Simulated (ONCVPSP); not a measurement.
## PBE ONCV dataset for uranium (U), scalar-relativistic all-electron reference.

| Item | Value |
| --- | --- |
| Element | U (Z = 92) |
| Generator | ONCVPSP 4.0.1 |
| Type | optimised norm-conserving Vanderbilt (ONCV) |
| Functional | PBE |
| Relativity | scalar-relativistic |
| Frozen core | [Xe] 4f14 5d10 |
| Valence charge | 14 |
| Reference configuration | 5f3 6s2 6p6 6d1 7s1 (charge +1) |
| Partial waves | 6s+7s: rc 2.25 bohr, ncon 4, nbas 7, qcut 4 1/bohr, 2 projectors; 6p: rc 2.15 bohr, ncon 4, nbas 7, qcut 3.5 1/bohr, 1 projector; 6d: rc 4.00 bohr, ncon 3, nbas 8, qcut 4.8 1/bohr, 2 projectors, debl 0.9 Ha; 5f: rc 1.80 bohr, ncon 4, nbas 9, qcut 9.5 1/bohr, 2 projectors, debl 3.5 Ha |
| Local potential | polynomial inside 1.75 bohr (lpopt 4, dvloc0 6 Ha) |
| Core correction | Teter function, fcfact 2.25, rcfact 1.1 |

All-electron outer shells of the reference configuration (PBE, scalar-relativistic, ld1.x):

| shell | level (eV) | outermost node (bohr) | outermost maximum (bohr) |
| --- | --- | --- | --- |
| 5d | -105.03 | 0.43 | 0.80 |
| 6s | -53.94 | 0.78 | 1.35 |
| 6p | -29.31 | 0.89 | 1.61 |
| 5f | -9.38 | 0.44 | 1.05 |
| 7s | -9.29 | 1.74 | 3.33 |
| 6d | -7.87 | 1.07 | 2.35 |

**Question.** Estimate the cutoffs (Ha) at which the residual kinetic energy of the hardest occupied pseudo-wave falls to 1 and 0.1 mHa per electron.

**Answer.** 35 Ha and 39 Ha.

**Question.** What does a ghost test show?

**Answer.** No bound ghost flagged; no localised positive-energy state flagged.

**Question.** Which valence shell sets the plane-wave cutoff?

**Answer.** 5f: 35 Ha for 1 mHa per electron, against 25 Ha for 6p.

**Question.** Tests: 5f3 6s2 6p6 6d1 7s2; 5f3 6s2 6p6 6d1 7s0; 5f3 6s2 6p6 6d0 7s0; 5f2 6s2 6p6 6d2 7s1. Which has the largest error in its energy relative to the reference configuration, and how large is it?

**Answer.** 5f2 6s2 6p6 6d2 7s1, with +82 meV (all-electron minus pseudo) on +2.61 eV.

Time and hardware: the ONCVPSP run behind this took 5.9 s on one thread (processor not recorded).
